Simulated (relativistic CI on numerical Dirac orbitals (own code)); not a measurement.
**Line list: Forbidden lines, Bh⁷⁵⁺**

Computed by Dirac-Coulomb-Breit CI, KLI orbitals optimised for each configuration, model QED (radiative potential, 1s self-energy scaled to tabulated hydrogen-like ionisation energies), unscaled Slater integrals (own radial code, finite nucleus).

Configurations in the expansion (outside the closed core [Ar] 3d10): 4s2.4p2, 4s2.4p.4d, 4s.4p3, 4s2.4d2, 4s2.4p.4f, 4p4, 4s.4p2.4d, 4s2.4f2, 4s.4p2.4f, 4p2.4d2, 4s2.4d.4f, 4s.4p.4d2, 4p3.4d, 4p2.4f2, 4s.4p.4d.4f, 4p3.4f. Levels of other configurations are missing.

| λ vac (nm) | Lower | Upper | Type | A (s⁻¹) | gf | Branching (%) |
| --- | --- | --- | --- | --- | --- | --- |
| 1.0159 | 4s.4p2.4d 3D_2 [11] | 4p2.4d2 3P_0 [145] | E2 | 1.71e+10 | 2.64e-04 | 3.1 |
| 1.0298 | 4s.4p2.4d 3D_2 [11] | 4p2.4d2 3F_2 [137] | E2 | 1.11e+10 | 8.80e-04 | 2.1 |
| 1.0319 | 4s2.4p2 3P_0 [1] | 4s.4p2.4d 3D_2 [11] | E2 | 5.29e+09 | 4.22e-04 | 2.8 |
| 1.0404 | 4s2.4p2 1D_2 [3] | 4s.4p2.4d 3G_4 [44] | E2 | 4.55e+09 | 6.64e-04 | 2.8 |
| 1.6542 | 4s2.4p2 3P_1 [2] | 4s2.4p2 1S_0 [17] | M1 | 3.32e+09 | 1.36e-04 | 33.3 |
| 1.6692 | 4s2.4p2 1D_2 [3] | 4s2.4p2 1S_0 [17] | E2 | 1.21e+09 | 5.05e-05 | 12.2 |
| 1.7030 | 4s2.4p2 3P_0 [1] | 4s2.4p2 1D_2 [3] | E2 | 4.36e+08 | 9.49e-05 | 100.0 |
| 1.7189 | 4s2.4p2 3P_0 [1] | 4s2.4p2 3P_1 [2] | M1 | 2.05e+09 | 2.72e-04 | 100.0 |
| 1.7365 | 4s2.4p.4d 3P°_2 [8] | 4s2.4p.4d 3F°_4 [34] | E2 | 3.21e+08 | 1.31e-04 | 5.6 |
| 1.7419 | 4s2.4p.4d 3F°_3 [9] | 4s2.4p.4d 3F°_4 [34] | E2 | 1.76e+08 | 7.20e-05 | 3.1 |
| 1.7419 | 4s2.4p.4d 3F°_3 [9] | 4s2.4p.4d 3F°_4 [34] | M1 | 1.57e+09 | 6.41e-04 | 27.4 |

Terms are leading LS components. Brackets give the number of a level in order of energy, since labels repeat. The list gives strong lines, with weight on those to low levels, among the lowest 200 of 878 levels, so that lines to higher ones, which can be the strongest, are missing. Levels whose partners in the same complex of configurations lie outside the list can be far off, and so can their lines. Rates are taken at the computed energies, electric ones in the length gauge.

At this charge energies of transitions that change n are usually good to better than 1 %, and those within a shell (Δn = 0) to a few per cent.

LS names give the leading component of a level, which can be under half, so a name can repeat, a term be missing and a line seem to break the LS rules.

The run behind this took 1.5 s on one thread (processor not recorded).
